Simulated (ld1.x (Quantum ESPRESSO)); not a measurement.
# Pseudopotential generation for bismuth: PAW, PBEsol, scalar-relativistic.

* Element: Bi (Z = 83)
* Generator: ld1.x (Quantum ESPRESSO) 7.5
* Type: PAW
* Functional: PBEsol
* Relativity: scalar-relativistic
* Frozen core: [Xe] 4f14 5d10
* Valence charge: 5
* Reference configuration: 6s2 6p3
* Partial waves: 6s (bound): rcut 1.65, rcutus 1.80 bohr; 6s channel at 1.35 Ry: rcut 1.65, rcutus 1.80 bohr; 6p (bound): rcut 2.00, rcutus 2.30 bohr; 6p channel at 0.15 Ry: rcut 2.00, rcutus 2.30 bohr; 6d channel at 0.15 Ry: rcut 2.10, rcutus 2.65 bohr
* Local potential: all-electron potential smoothed inside 2.20 bohr (lloc = -1)
* Core correction: a·sin(br)/r model core, default radius (core density twice the valence density)
* Augmentation charge: BESSEL, radius 1.35 bohr

All-electron outer shells of the reference configuration (PBEsol, scalar-relativistic, ld1.x):

```csv
shell,level (eV),outermost node (bohr),outermost maximum (bohr)
5p,-95.82,0.48,0.86
5d,-27.06,0.51,1.03
6s,-14.53,0.98,1.86
6p,-4.60,1.14,2.44
```

Question: Is a potential produced?

Answer: No. ld1.x (Quantum ESPRESSO) 7.5 stopped with "new_paw_hamiltonian: negative rho": the spherical valence density built from the smooth waves and the augmentation charge turned negative at some radius.

Timing: the calculation behind this lasted 0.16 s of wall time on one thread (processor not recorded).
